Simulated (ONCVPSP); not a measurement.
# Pseudopotential generation for terbium: ONCV, PBE, scalar-relativistic.

terbium, optimised norm-conserving Vanderbilt (ONCV), made with ONCVPSP 4.0.1 (PBE, scalar-relativistic). Core [Kr] 4d10, reference 4f9 5s2 5p6 6s1.75 6p0.25. Waves: 5s+6s: rc 2.55 bohr, ncon 5, nbas 9, qcut 3.8 1/bohr, 2 projectors; 5p+6p: rc 2.90 bohr, ncon 4, nbas 8, qcut 5.1 1/bohr, 2 projectors; d scattering state at 0.09 Ha: rc 2.25 bohr, ncon 5, nbas 8, qcut 3.7 1/bohr, 1 projector; 4f: rc 0.90 bohr, ncon 4, nbas 9, qcut 22.7 1/bohr, 2 projectors, debl 1.1 Ha. Local part: polynomial inside 0.85 bohr (lpopt 5, dvloc0 1 Ha). Core correction: Teter function, fcfact 4, rcfact 1.55.

Task: Is a potential produced?

Result: No. ONCVPSP 4.0.1 stopped with "sratom123: lschfb convergence ERROR n,l,iter= 4 3 4": the all-electron bound-state solver failed for one shell.

Timing: the ONCVPSP run behind this lasted 0.04 s of wall time on one thread (processor not recorded).
